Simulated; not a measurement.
Consider the substitution at a C–C bond: `N/C=C/[CH2][AlH2]` + NH₃ → `N/C=C\N` + `[CH3][AlH2]`.

Gas-phase electronic energies from the program, PBE0-D4/def2-TZVP geometries. CBS: MP2 limit from def2 TZ/QZ plus the TZ coupled-cluster correction, frozen cores. This one scheme is used for every species. Double bonds are as drawn, so ΔE can hold a change between cis and trans. DFT in def2-TZVPP. B3LYP here is the variant with VWN-RPA as its local correlation; programs differ in this. HSE06 is defined as in plane-wave codes. One conformer a species, not always the lowest.

`N/C=C/[CH2][AlH2]`:

Cartesian coordinates in Å:
```
N -1.404 -1.111 1.347
C -0.895 -0.142 0.516
C -0.241 -0.361 -0.653
C 0.299 0.710 -1.541
Al 1.579 0.781 -0.050
H -1.049 -2.045 1.214
H -1.489 -0.860 2.318
H -1.161 0.873 0.801
H 0.000 -1.393 -0.906
H 0.602 0.336 -2.514
H -0.346 1.581 -1.636
H 2.775 -0.260 0.044
H 1.331 1.890 1.061
```

NH₃:

Z-matrix (Å, degrees):
```
N
H 1 1.013
H 1 1.013 2 107.1
H 1 1.013 2 107.1 3 -114.5
```

`N/C=C\N`:

Cartesian coordinates in Å:
```
N 0.956 0.268 1.151
C 0.032 0.878 0.288
C -0.644 0.193 -0.634
N -0.433 -1.178 -0.854
H 1.550 0.928 1.627
H 1.527 -0.420 0.677
H -0.159 1.933 0.433
H -1.348 0.696 -1.282
H -1.153 -1.605 -1.415
H -0.327 -1.695 0.010
```

`[CH3][AlH2]`:

Cartesian coordinates in Å:
```
C 0.044 -0.250 -0.858
Al -0.058 0.264 1.020
H -0.890 -0.684 -1.226
H 0.241 0.638 -1.472
H 0.856 -0.954 -1.057
H -1.446 0.685 1.672
H 1.253 0.302 1.921
```

CCSD(T)/CBS gives +8.0 kcal/mol.

Problem. Another level gave +9.6 kcal/mol. Which?
A. HSE06-D4/def2-TZVPP
B. BLYP/def2-TZVPP
C. B3LYP-D4/def2-TZVPP
D. CAM-B3LYP-D4/def2-TZVPP

Solution. A. HSE06-D4 9.6, BLYP 4.8, CAM-B3LYP-D4 5.9, B3LYP-D4 6.8 kcal/mol.

Largest T1 diagnostic among the species: 0.012.

The D4 term adds +1.6 kcal/mol with B3LYP and +0.9 kcal/mol with PBE0; it sums over pairs of atoms, weighted by their polarisabilities, and B3LYP, whose exchange is more repulsive, gets the larger term. In def2-TZVPP, CCSD(T) changes the Hartree–Fock value by +5.4 kcal/mol (the triples alone add +1.1 kcal/mol) and MP2 changes it by +7.0 kcal/mol.

CCSD(T)/CBS has its own doubt, a few kJ/mol and more with outer-core shells, so smaller differences from it don't rank the levels.

Wall times of runs on species here (4 to 13 atoms): HSE06-D4/def2-TZVPP single point, 1.6 s on 2 threads; PBE0-D4/def2-TZVPP single point (4 runs), 0.46 to 2.9 s each on 2 to 4 threads; CAM-B3LYP-D4/def2-TZVPP single point (4 runs), 0.56 to 3.5 s each on 2 to 4 threads; PBE0-D4/def2-TZVP relaxation (4 runs), 2.4 to 21 s each on 2 to 4 threads; CCSD(T)/def2-TZVPP single point (4 runs), 1.6 s to 2.2 min each on 2 to 4 threads; PBE0-D4/def2-TZVP vibrational analysis (4 runs), 7.5 s to 2.7 min each on 2 to 4 threads. They ran on AMD EPYC 7R13 or Intel Xeon Platinum 8375C (where recorded). Some hosts were shared with other jobs. The program was a development build.
